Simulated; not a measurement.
All-electron atom: Np3+ in [Rn] 5f4. All-electron calculation, non-relativistic Kohn-Sham, PBE, spin-unpolarised, spherical densities, point nucleus; relativity is left out, which matters for an element this heavy. Program: a radial shooting solver on a logarithmic mesh with Libxc functionals.

Local quantities along the radius. ELF = 1/(1 + alpha^2) is the electron localisation function; alpha = (tau - tau_W)/tau_unif compares the Pauli kinetic energy density with that of the uniform gas; r v_xc is r times the local exchange-correlation potential (hartree bohr).

r (bohr)	ELF	alpha	r v_xc
0.0006214	0.999	0.02356	-0.08423
0.0007234	0.999	0.02417	-0.09201
0.0008355	0.999	0.02485	-0.1004
0.0009726	0.999	0.02572	-0.1106
0.001123	0.999	0.02670	-0.1216
0.001297	0.999	0.02789	-0.1340
0.00151	0.999	0.02942	-0.1487
0.001744	0.999	0.03120	-0.1645
0.00203	0.999	0.03352	-0.1832
0.002345	0.999	0.03628	-0.2028
0.00273	0.998	0.03997	-0.2258
0.003153	0.998	0.04447	-0.2497
0.003641	0.997	0.05030	-0.2755
0.004239	0.997	0.05848	-0.3047
0.004895	0.995	0.06900	-0.3340
0.005699	0.993	0.08444	-0.3660
0.006581	0.989	0.1053	-0.3968
0.007601	0.982	0.1355	-0.4270
0.008849	0.967	0.1834	-0.4573
0.01022	0.940	0.2533	-0.4832
0.0119	0.881	0.3683	-0.5065
0.01374	0.777	0.5360	-0.5243
0.01587	0.624	0.7765	-0.5381
0.01847	0.457	1.089	-0.5497
0.02133	0.357	1.342	-0.5621
0.02483	0.338	1.400	-0.5899
0.02868	0.400	1.225	-0.6440
0.03339	0.525	0.9514	-0.7243
0.03856	0.640	0.7495	-0.8024
0.04453	0.702	0.6517	-0.8673
0.05184	0.691	0.6681	-0.9132
0.05987	0.606	0.8068	-0.9334
0.0697	0.469	1.065	-0.9388
0.0805	0.388	1.256	-0.9536
0.09297	0.419	1.177	-1.016
0.1082	0.548	0.9090	-1.127
0.125	0.655	0.7261	-1.218
0.1455	0.660	0.7170	-1.256
0.168	0.532	0.9382	-1.229
0.1956	0.355	1.348	-1.177
0.2259	0.352	1.358	-1.220
0.2609	0.524	0.9529	-1.373
0.3038	0.692	0.6669	-1.503
0.3508	0.721	0.6227	-1.522
0.4084	0.592	0.8306	-1.416
0.4717	0.346	1.375	-1.255
0.5447	0.263	1.673	-1.166
0.6341	0.471	1.059	-1.296
0.7323	0.677	0.6903	-1.394
0.8526	0.672	0.6979	-1.383
0.9846	0.511	0.9773	-1.281
1.137	0.340	1.394	-1.167
1.324	0.330	1.426	-1.125
1.529	0.485	1.031	-1.154
1.78	0.652	0.7302	-1.148
2.055	0.694	0.6636	-1.061
2.393	0.613	0.7941	-0.8831
2.763	0.417	1.183	-0.6978
3.192	0.179	2.144	-0.5897
3.715	0.039	4.965	-0.4923
4.291	0.005	13.76	-0.3460
4.995	0.000	52.78	-0.1947
5.769	0.000	251.6	-0.09662

On this mesh the ELF has minima near r = 0.025, 0.080, 0.23, 0.54, 1.3 bohr, which separate the shells, and maxima near 0.045 (0.70), 0.15 (0.66), 0.35 (0.72), 0.73 (0.68), 2.1 (0.69).

Run time: the run behind this took 0.15 s of wall time on one thread of Intel Xeon Platinum 8488C. The host was shared with other jobs.
